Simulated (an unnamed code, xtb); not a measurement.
One start relaxed at several levels (xtb for GFN2-xTB, else the unnamed code in def2-TZVP; correlated levels with the program's default frozen cores; the unnamed code runs restricted): BH2Cl, start shape: T-shaped, trans H/H.

```xyz
4

B      0.0253    -0.3523     0.3234
H      0.3913     0.4236     1.1401
H     -0.3408    -1.1282    -0.4933
Cl    -0.0758     1.0570    -0.9702
```
Charge 0, spin multiplicity 1.

Bonds are judged by distance (1.2 times the sum of covalent radii, 1.32 for bridging hydrogen, 1.5 where pieces are held stiffly; atoms across a flat four-ring of two O, N, S or halogen bridges, and doubly bridged s-block atoms, are not joined).

```csv
level,first stationary point,lowering from it (kcal/mol),final structure,point group,B–Cl bonds (Å),B–H bonds (Å),lowest mode (cm⁻¹),"rough cost (core-s, shared machine)"
GFN2-xTB,minimum,0.0,"same bonds, trigonal planar",C2v,1.674,1.172,801,-
HF,minimum,0.0,"same bonds, trigonal planar",C2v,1.751,1.182,835,10
MP2,minimum,0.0,"same bonds, trigonal planar",C2v,1.737,1.186,847,30
CCSD(T),minimum,0.0,"same bonds, trigonal planar",C2v,1.742,1.189,837,200
```
